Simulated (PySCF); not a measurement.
Compound: C₅H₇F₂N.
SMILES with atom numbers: `[F:1][CH2:2][C:3]1=[C:4]([F:5])[CH2:6][NH:7][CH2:8]1` (hydrogens: H9, H10 on C2; H11, H12 on C6; H13 on N7; H14, H15 on C8)

Structure optimised with GFN2-xTB, isolated species.

Question: List the bond lengths, angles and torsions at this level.

Answer: 
| bond | length (bohr) |
| --- | --- |
| F1–C2 | 2.604 |
| C2–C3 | 2.813 |
| C3=C4 | 2.505 |
| C4–F5 | 2.532 |
| C4–C6 | 2.842 |
| C6–N7 | 2.764 |
| N7–C8 | 2.772 |
| C3–C8 | 2.858 |
| C2–H9, C2–H10 | 2.071 |
| C6–H11, C6–H12 | 2.069 |
| N7–H13 | 1.916 |
| C8–H14, C8–H15 | 2.068 |

Bonds in one row agree within 0.02 bohr and their mean is given. A selection of angles:
| angle | degrees |
| --- | --- |
| F1–C2–C3 | 110.6 |
| F1–C2–H9 | 107.2 |
| F1–C2–H10 | 106.2 |
| C3–C2–H9 | 111.3 |
| H9–C2–H10 | 110.2 |
| C2–C3–C4 | 129.1 |
| C2–C3–C8 | 123.1 |
| C4–C3–C8 | 107.8 |
| C3–C4–F5 | 127.0 |
| C3–C4–C6 | 112.1 |
| F5–C4–C6 | 120.9 |
| C4–C6–N7 | 103.7 |
| C4–C6–H11 | 110.1 |
| C4–C6–H12 | 112.9 |
| N7–C6–H11 | 109.3 |
| N7–C6–H12 | 112.6 |
| H11–C6–H12 | 108.1 |
| C6–N7–C8 | 106.9 |
| C6–N7–H13 | 109.5 |
| C8–N7–H13 | 109.4 |
| N7–C8–H14 | 108.9 |
| N7–C8–H15 | 112.0 |
| C3–C8–N7 | 105.6 |
| C3–C8–H14 | 109.8 |
| C3–C8–H15 | 112.5 |
| H14–C8–H15 | 108.1 |

Torsions: F1–C2–C3–C4 -128° (anticlinal); C2–C3–C4–F5 -1° (synperiplanar); C3–C4–C6–N7 -12° (synperiplanar); C4–C6–N7–C8 19° (synperiplanar); C6–N7–C8–C3 -19° (synperiplanar); C2–C3–C8–N7 -169° (antiperiplanar). The mirror-image conformer, all signs reversed, is as good.

N7 (secondary amine nitrogen) is pyramidal (angles 109.5°, 109.4° and 106.9°, sum 325.8°, 0.44 Å off the plane of its three neighbours). The C–F distances run from 1.340 Å (C4–F5, drawn single) to 1.378 Å (F1–C2, drawn single), a spread of 0.038 Å. The 5-membered ring C3–C4–C6–N7–C8 has internal angles of 103.7° to 112.1°; it is puckered, 0.09 Å rms from its mean plane, widest ring torsion 19°. The C–C distances run from 1.326 Å (C3=C4, drawn double) to 1.512 Å (C3–C8, drawn single), a spread of 0.186 Å. Of the pairs four or more bonds apart, F5···H9 is among the closest relative to their van der Waals radii: 2.75 Å, 103 % of the sum of Bondi's values.

Point group: C1 (no symmetry element, even within 0.4 Å). No GFN2-xTB frequencies stand behind this structure, so it isn't proved a minimum. One conformer, not necessarily the lowest.

All values are computed, not measured.

Run time: the TDDFT PBE0/def2-SVPD run behind this (15 atoms in its input) took 42 s on one thread (processor not recorded).
